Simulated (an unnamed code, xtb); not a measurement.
Molecule: NbO₃, net charge 0, doublet state. The spin state was set by rule; other spins were not relaxed. SMILES: [O]=[Nb](=[O])=[O]

Atoms: Nb1, O2, O3, O4. Bonds: Nb1-O2, Nb1-O3, Nb1-O4.

Optimised bond lengths (Å) and angles (degrees) at several levels: GFN-FF with xtb; GFN1-xTB with xtb; GFN2-xTB with xtb; B3LYP-D3(BJ)/def2-TZVP with the unnamed code.

| coordinate | GFN-FF | GFN1-xTB | GFN2-xTB | B3LYP-D3(BJ)/def2-TZVP |
|---|---|---|---|---|
| Nb1-O2 | 1.734 | 1.708 | 1.746 | ? |
| Nb1-O3 | 1.734 | 1.708 | 1.746 | ? |
| O2-Nb1-O3 | 119.9 | 119.9 | 105.0 | ? |
| O2-Nb1-O4 | 120.1 | 120.2 | 105.0 | ? |

Problem. The B3LYP-D3(BJ) optimisation (unrestricted, started from the GFN2-xTB structure, no frequencies computed) ends in a Cs structure with O2 and O4 equivalent. Complete the blanks.

Solution. 
- Nb1-O2, B3LYP-D3(BJ)/def2-TZVP: 1.731
- Nb1-O3, B3LYP-D3(BJ)/def2-TZVP: 1.929
- O2-Nb1-O3, B3LYP-D3(BJ)/def2-TZVP: 109.4
- O2-Nb1-O4, B3LYP-D3(BJ)/def2-TZVP: 109.8
